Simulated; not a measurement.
The numbers below are computed, except where a source is named.
Species: Zn3+. Configuration: [Ar] 3d9 (the NIST ground configuration). Level of theory: scalar-relativistic Kohn-Sham, AM05, spin-polarised, spherical densities, finite nucleus; open shells are filled with parallel spins first; Fermi nuclear charge, rms radius 3.9283 fm (a radial shooting solver on a logarithmic mesh with Libxc functionals).

Unscreened Slater integrals over Kohn-Sham orbitals (hartree). They are taken over the spin-up orbitals.

integral     value
F0(3d,3d)   1.1345
F2(3d,3d)  0.52602
F4(3d,3d)  0.32742
F0(3d,3p)   1.1985
F2(3d,3p)  0.56644
G1(3d,3p)  0.69802
G3(3d,3p)  0.42464
F0(3d,3s)   1.2198
G2(3d,3s)  0.53008
F0(3p,3p)   1.2793
F2(3p,3p)  0.63850
F0(3p,3s)   1.3026
G1(3p,3s)  0.86116
F0(3s,3s)   1.3280

Derived for the open shells (J is the average intra-shell exchange parameter used in DFT+U). 3d: Racah B = F2/49 - 5 F4/441 = 0.007023 hartree, C = 35 F4/441 = 0.02599 hartree, C/B = 3.70, F4/F2 = 0.622, J = (F2 + F4)/14 = 0.06096 hartree.

Cost: the calculation behind this took 0.2 s of wall time on one thread (processor not recorded).
